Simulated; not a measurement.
Results of a calculation; reference values are marked as such.
Ra4+, configuration [Xe] 4f14 5d10 6s1.75 6p4.25 (fractional occupations, a model configuration). Level of theory: scalar-relativistic Kohn-Sham, PBE, spin-polarised, spherical densities, finite nucleus; open shells are filled with parallel spins first (spin-orbit coupling, left out, can overturn this in heavy ions); Fermi nuclear charge, rms radius 5.7211 fm (a radial shooting solver on a logarithmic mesh with Libxc functionals).

Local quantities along the radius. ELF = 1/(1 + alpha^2) is the electron localisation function; alpha = (tau - tau_W)/tau_unif compares the Pauli kinetic energy density with that of the uniform gas (summed over spins). tau is taken from the large components.

r (bohr)	ELF	alpha
0.0007706	1.000	0.01990
0.001044	1.000	0.02201
0.001415	0.999	0.02520
0.001918	0.999	0.03015
0.0026	0.999	0.03819
0.003523	0.997	0.05202
0.004775	0.994	0.07777
0.006472	0.983	0.1305
0.008771	0.941	0.2503
0.01189	0.777	0.5359
0.01611	0.458	1.088
0.02183	0.338	1.399
0.02959	0.530	0.9421
0.0401	0.732	0.6051
0.05435	0.659	0.7201
0.07366	0.372	1.300
0.09983	0.492	1.016
0.1353	0.709	0.6405
0.1834	0.429	1.153
0.2485	0.400	1.225
0.3368	0.716	0.6304
0.4564	0.509	0.9819
0.6186	0.357	1.343
0.8383	0.665	0.7094
1.136	0.462	1.079
1.54	0.423	1.169
2.087	0.690	0.6703
2.828	0.507	0.9870
3.833	0.059	4.006
5.195	0.001	44.60

On this mesh the ELF has minima near r = 0.022, 0.086, 0.21, 0.53, 1.3 bohr, which separate the shells, and maxima near 0.047 (0.74), 0.14 (0.71), 0.34 (0.72), 0.84 (0.67), 2.1 (0.69).

The calculation behind this took 0.44 s on one thread (processor not recorded).
